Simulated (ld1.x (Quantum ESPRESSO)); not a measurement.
caesium: PAW pseudisation with LDA (PZ), scalar-relativistic reference atom.

The input file (ld1.x (Quantum ESPRESSO) 7.5):

```
&input
   title='Cs', zed=55., rel=1, dft='PZ', iswitch=3,
   config='[Xe] 5d0 6s0.75 6p0.25',
   nld=3, rlderiv=4.70, eminld=-4.0, emaxld=5.0, deld=0.02
 /
 &inputp
   pseudotype=3, lpaw=.true., tm=.true., lloc=-1, rcloc=3.10,
   nlcc=.false.,
   which_augfun='BESSEL', rmatch_augfun=2.45,
   file_pseudopw='Cs.UPF', file_wfcaegen='ae.wfc', file_wfcncgen='nc.wfc', file_beta='beta', file_chi='chi', file_wfcusgen='us.wfc'
 /
6
5S  1  0   2.00   0.00  2.25  2.85  0.0
6S  2  0   0.75   0.00  2.25  2.85  0.0
5P  2  1   6.00   0.00  3.20  3.95  0.0
6P  3  1   0.25   0.00  3.20  3.95  0.0
5D  3  2   0.00   0.00  3.85  4.35  0.0
5D  3  2   0.00   5.35  3.85  4.35  0.0
 &test
   configts(1)='5s2 5p6 5d0 6s0.75 6p0.25'
 /
```

Command:

```bash
ld1.x < Cs.in > Cs.out
```

Output (shortened: banner, matrices, multipoles, cross overlaps and the repeated all-electron block are left out):

```
Program LD1 v.7.5
     --------------------------- All-electron run ----------------------------

     Cs
     scalar relativistic calculation

     atomic number is 55.00
     dft =PZ   lsd =0 sic =0 latt =0  beta=0.20 tr2=1.0E-14
     Exchange-correlation= PZ
                           (   1   1   0   0   0   0   0)
     mesh =1251 r(mesh) = 101.25750 a.u. xmin = -7.00 dx = 0.01250
     1 Ry =  13.60569312 eV, c = 137.03599908

     n l     nl                  e(Ry)          e(Ha)          e(eV)
     1 0     1S 1( 2.00)     -2628.4552     -1314.2276    -35761.9550
     2 0     2S 1( 2.00)      -412.3976      -206.1988     -5610.9559
     2 1     2P 1( 6.00)      -370.1396      -185.0698     -5036.0051
     3 0     3S 1( 2.00)       -85.7193       -42.8596     -1166.2703
     3 1     3P 1( 6.00)       -72.1191       -36.0595      -981.2303
     4 0     4S 1( 2.00)       -16.1738        -8.0869      -220.0563
     4 1     4P 1( 6.00)       -11.8200        -5.9100      -160.8196
     3 2     3D 1(10.00)       -52.1014       -26.0507      -708.8754
     5 0     5S 1( 2.00)        -2.0012        -1.0006       -27.2276
     5 1     5P 1( 6.00)        -1.0239        -0.5119       -13.9308
     4 2     4D 1(10.00)        -5.4821        -2.7411       -74.5879
     5 2     5D 1( 0.00)        -0.0502        -0.0251        -0.6824
     6 0     6S 1( 0.75)        -0.1764        -0.0882        -2.3994
     6 1     6P 1( 0.25)        -0.0696        -0.0348        -0.9468

     final scf error:  6.7E-15 reached in  28 iterations

     Etot =  -15561.641732 Ry,   -7780.820866 Ha, -211726.921890 eV

     Ekin =   16392.334194 Ry,    8196.167097 Ha,  223029.068613 eV
     Encl =  -37669.189609 Ry,  -18834.594804 Ha, -512515.434011 eV
     Eh   =    6086.904247 Ry,    3043.452124 Ha,   82816.551257 eV
     Exc  =    -371.690564 Ry,    -185.845282 Ha,   -5057.107750 eV

     normalization and overlap integrals

     s(1S/1S) =  1.000000  <r> =   0.0261  <r2> =    0.0009  r(max) =   0.0169
     s(2S/2S) =  1.000000  <r> =   0.1122  <r2> =    0.0149  r(max) =   0.0947
     s(2P/2P) =  1.000000  <r> =   0.0982  <r2> =    0.0118  r(max) =   0.0765
     s(3S/3S) =  1.000000  <r> =   0.2995  <r2> =    0.1025  r(max) =   0.2739
     s(3P/3P) =  1.000000  <r> =   0.2973  <r2> =    0.1025  r(max) =   0.2672
     s(4S/4S) =  1.000000  <r> =   0.6950  <r2> =    0.5455  r(max) =   0.6409
     s(4P/4P) =  1.000000  <r> =   0.7399  <r2> =    0.6233  r(max) =   0.6738
     s(3D/3D) =  1.000000  <r> =   0.2737  <r2> =    0.0885  r(max) =   0.2215
     s(5S/5S) =  1.000000  <r> =   1.7360  <r2> =    3.4015  r(max) =   1.5375
     s(5P/5P) =  1.000000  <r> =   2.0859  <r2> =    4.9764  r(max) =   1.7641
     s(4D/4D) =  1.000000  <r> =   0.8374  <r2> =    0.8170  r(max) =   0.7172
     s(5D/5D) =  1.000000  <r> =   5.6285  <r2> =   40.8265  r(max) =   3.3373
     s(6S/6S) =  1.000000  <r> =   5.5221  <r2> =   34.8196  r(max) =   4.6189
     s(6P/6P) =  1.000000  <r> =   7.8798  <r2> =   71.0164  r(max) =   6.6370

     ------------------------ End of All-electron run ------------------------

     --------------------- Generating PAW atomic setup --------------------

      Generating local potential from pseudized AE potential:
      Matching radius rcloc =   3.1000

      Local pseudo, rcloc= 3.135 Estimated cut-off energy=     2.52 Ry

      Computing core charge for PAW:

       r > 1.26 : true rho core
       r < 1.26 : rho core = a sin(br)/r    a=  10.72  b=   2.15

      Integrated core pseudo-charge :   7.95
      Wfc-us  5S rcutus= 2.837  Estimated cut-off energy=     6.85 Ry
      Wfc-us  6S rcutus= 2.837  Estimated cut-off energy=    13.84 Ry
      Wfc-us  5P rcutus= 3.926  Estimated cut-off energy=     5.67 Ry
      Wfc-us  6P rcutus= 3.926  Estimated cut-off energy=    10.67 Ry
      Wfc-us  5D rcutus= 4.339  Estimated cut-off energy=     5.95 Ry
      Wfc-us  5D rcutus= 4.339  Estimated cut-off energy=     7.42 Ry

     Required augmentation: BESSEL   radius:    2.450000
     Suggested rho cutoff for augmentation:  16.24 Ry

     Estimated PAW energy = -403.360701 Ryd

     ------------------- End of pseudopotential generation -------------------

     Computing logarithmic derivative in   4.70646
     Computing logarithmic derivative in   4.70646
     Computing the partial wave expansion
     R is outside the sphere for l=    0 j= 0.00
     R is outside the sphere for l=    0 j= 0.00
     R is outside the sphere for l=    1 j= 0.00
     R is outside the sphere for l=    1 j= 0.00
     R is outside the sphere for l=    2 j= 0.00
     R is outside the sphere for l=    2 j= 0.00

     ---------------------- Testing the pseudopotential ----------------------

     Cs
     scalar relativistic calculation

     atomic number is 55.00   valence charge is  9.00
     dft = SLA  PZ   NOGX NOGC   lsd =0 sic =0 latt =0  beta=0.20 tr2=1.0E-14
     mesh =1251 r(mesh) = 101.25750 xmin = -7.00 dx = 0.01250

     n l     nl             e AE (Ry)        e PS (Ry)    De AE-PS (Ry)
     1 0     5S   1( 2.00)       -2.00119       -2.00118       -0.00000
     2 1     5P   1( 6.00)       -1.02389       -1.02389       -0.00000
     3 2     5D   1( 0.00)       -0.05016       -0.05016       -0.00000
     2 0     6S   1( 0.75)       -0.17635       -0.17635       -0.00000
     3 1     6P   1( 0.25)       -0.06959       -0.06959       -0.00000

     eps = 2.0E-15  iter =  6

     Etot =  -15561.641732 Ry,   -7780.820866 Ha, -211726.921890 eV
     Etotps =  -403.360698 Ry,    -201.680349 Ha,   -5488.001871 eV

     Ekin =      74.616040 Ry,      37.308020 Ha,    1015.202949 eV
     Encl =    -138.420553 Ry,     -69.210276 Ha,   -1883.307559 eV
     Ehrt =      32.134407 Ry,      16.067204 Ha,     437.210881 eV
     Ecxc =    -371.690593 Ry,    -185.845296 Ha,   -5057.108141 eV

     ---------------------- End of pseudopotential test ----------------------
```

The ghost test of this file was not conclusive. Its overlap operator is not positive definite in a basis up to 400 Ry (lowest eigenvalue s -0.02, p -16.01), so the file is unfit for use: the generalised eigenproblem breaks down once the basis is large enough, and its test numbers describe a broken file.

Generation and configuration tests took about 2 s on one core of a shared server CPU.

Transferability test of the new file with ld1.x, input:

```
&input
   title='Cs', zed=55., rel=1, dft='PZ', iswitch=2,
   config='[Xe] 5d0 6s0.75 6p0.25'
 /
 &test
   file_pseudo='Cs.UPF', nconf=10,
   configts(1)='5s2 5p6 5d0 6s0.75 6p0.25',
   configts(2)='5s2 5p6 5d0 6s1 6p0',
   configts(3)='5s2 5p6 5d0 6s0 6p0',
   configts(4)='5s2 5p6 5d0 6s0.5 6p0',
   configts(5)='5s1 5p6 5d0 6s1 6p0',
   configts(6)='5s2 5p5 5d0 6s1 6p0',
   configts(7)='5s2 5p6 5d0.5 6s0.5 6p0',
   configts(8)='5s2 5p6 5d0 6s0 6p1',
   configts(9)='5s2 5p6 5d0 6s0.75 6p0.25', lsdts(9)=1,
   configts(10)='5s2 5p6 5d0 6s1 6p0', lsdts(10)=1
 /
```

```bash
ld1.x < Cs.test.in > Cs.test.out
```

Pseudopotential blocks of its output, shortened (energy terms left out; the distinct warnings before each block abridged to one line each):

```
     ---------------------- Testing the pseudopotential ----------------------

     n l     nl             e AE (Ry)        e PS (Ry)    De AE-PS (Ry)
     1 0     5S   1( 2.00)       -2.00119       -2.00118       -0.00000
     2 1     5P   1( 6.00)       -1.02389       -1.02389       -0.00000
     3 2     5D   1( 0.00)       -0.05016       -0.05016       -0.00000
     2 0     6S   1( 0.75)       -0.17635       -0.17635       -0.00000
     3 1     6P   1( 0.25)       -0.06959       -0.06959       -0.00000

     eps = 1.9E-15  iter =  6

     Etot =  -15561.641732 Ry,   -7780.820866 Ha, -211726.921890 eV
     Etotps =  -403.360698 Ry,    -201.680349 Ha,   -5488.001871 eV

     ---------------------- End of pseudopotential test ----------------------

          ---------------------- Testing the pseudopotential ----------------------

     n l     nl             e AE (Ry)        e PS (Ry)    De AE-PS (Ry)
     1 0     5S   1( 2.00)       -1.97681       -1.97869        0.00188
     2 1     5P   1( 6.00)       -1.00010       -1.00120        0.00110
     3 2     5D   1( 0.00)       -0.03531       -0.03553        0.00021
     2 0     6S   1( 1.00)       -0.16370       -0.16371        0.00002
     3 1     6P   1( 0.00)       -0.05729       -0.05841        0.00112

     eps = 8.7E-15  iter = 28

     Etot =  -15561.668336 Ry,   -7780.834168 Ha, -211727.283857 eV
     Etotps =  -403.387275 Ry,    -201.693638 Ha,   -5488.363478 eV
     dEtot_ae =      -0.026604 Ry
     dEtot_ps =      -0.026578 Ry,   Delta E=      -0.000026 Ry

     ---------------------- End of pseudopotential test ----------------------

          Warning: n=3, l=2 expected 0 nodes, found 1
     ---------------------- Testing the pseudopotential ----------------------

     n l     nl             e AE (Ry)        e PS (Ry)    De AE-PS (Ry)
     1 0     5S   1( 2.00)       -2.36525       -2.36754        0.00230
     2 1     5P   1( 6.00)       -1.38411       -1.38543        0.00132
     3 2     5D   1( 0.00)       -0.32893       -0.38411        0.05518  !
     2 0     6S   1( 0.00)       -0.41523       -0.41520       -0.00003
     3 1     6P   1( 0.00)       -0.24562       -0.26888        0.02327  !

     eps = 8.6E-15  iter = 41

     Etot =  -15561.374398 Ry,   -7780.687199 Ha, -211723.284637 eV
     Etotps =  -403.093302 Ry,    -201.546651 Ha,   -5484.363769 eV
     dEtot_ae =       0.267333 Ry
     dEtot_ps =       0.267396 Ry,   Delta E=      -0.000062 Ry

     ---------------------- End of pseudopotential test ----------------------

          ---------------------- Testing the pseudopotential ----------------------

     n l     nl             e AE (Ry)        e PS (Ry)    De AE-PS (Ry)
     1 0     5S   1( 2.00)       -2.15938       -2.16159        0.00221
     2 1     5P   1( 6.00)       -1.18106       -1.18236        0.00130
     3 2     5D   1( 0.00)       -0.17554       -0.17554        0.00000
     2 0     6S   1( 0.50)       -0.29471       -0.29474        0.00003
     3 1     6P   1( 0.00)       -0.16225       -0.16467        0.00242

     eps = 9.6E-15  iter = 25

     Etot =  -15561.554070 Ry,   -7780.777035 Ha, -211725.729192 eV
     Etotps =  -403.272988 Ry,    -201.636494 Ha,   -5486.808519 eV
     dEtot_ae =       0.087662 Ry
     dEtot_ps =       0.087710 Ry,   Delta E=      -0.000048 Ry

     ---------------------- End of pseudopotential test ----------------------
```

The test run then stopped with an error in new_paw_hamiltonian: “negative rho”.
